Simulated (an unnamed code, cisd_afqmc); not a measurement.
Species: GaH3, charge 0, singlet. GaH3 (SMILES [GaH3]).
B3LYP-D3(BJ)/def2-TZVP minimum from the unnamed code:
```
Ga
H 1 1.5699
H 1 1.5699 2 120.00
H 1 1.5699 2 120.00 3 -180.00
```
Charge 0, spin multiplicity 1.

Atomisation energy term by term, kcal/mol (programs: unnamed code, cisd_afqmc). Radicals and triplets start from unrestricted determinants; spin-orbit coupling is neglected. Cores are frozen in correlated methods (noble-gas shells, and filled d and f shells in the p block). No relativity. The Monte Carlo rows (phaseless AFQMC, CISD trial, step 0.005/hartree) carry one-sigma bars that omit the constraint's bias. Outlying blocks are dropped, and bars are widened where a walk drifts. Over all cases where full CI ran beside it in this data, AFQMC minus full CI had a median of +0.1 mEh and passed +0.4 mEh in a tenth of the cases. CBS(X,Y): correlation extrapolated as X^-3, Hartree-Fock from the larger set (Q,5: extrapolated as (X+1)exp(-9√X)). A bracket is a step between two methods taken in the basis named. Full CI freezes restricted core orbitals, also for open shells; the composite that ends in it estimates full CI at the basis-set limit. For partners of very few electrons the exact lower level stands in for a higher one.

```csv
term,basis,kcal/mol
Hartree-Fock,"CBS(cc-pVQZ,cc-pV5Z)",151.43
CCSD correlation,"CBS(cc-pVQZ,cc-pV5Z)",45.08
(T),"CBS(cc-pVQZ,cc-pV5Z)",0.57
CCSDT(Q) - CCSD(T),cc-pV5Z,0.09
FCI - CCSDT(Q),cc-pVDZ,0.01
minus zero-point energy,"B3LYP-D3(BJ)/def2-TZVP, harmonic",-11.61
sum: D0,,185.6
```

The step beyond CCSD(T) by other levels: FCI in cc-pVDZ 0.11; CCSDTQ in cc-pVDZ 0.11; AFQMC/CISD in cc-pVDZ 0.09 ± 0.04; CCSDT(Q) in cc-pVDZ 0.11; CCSDTQ in cc-pVTZ 0.09; CCSDT(Q) in cc-pVTZ 0.09; CCSDT(Q) in cc-pVQZ 0.09 kcal/mol.
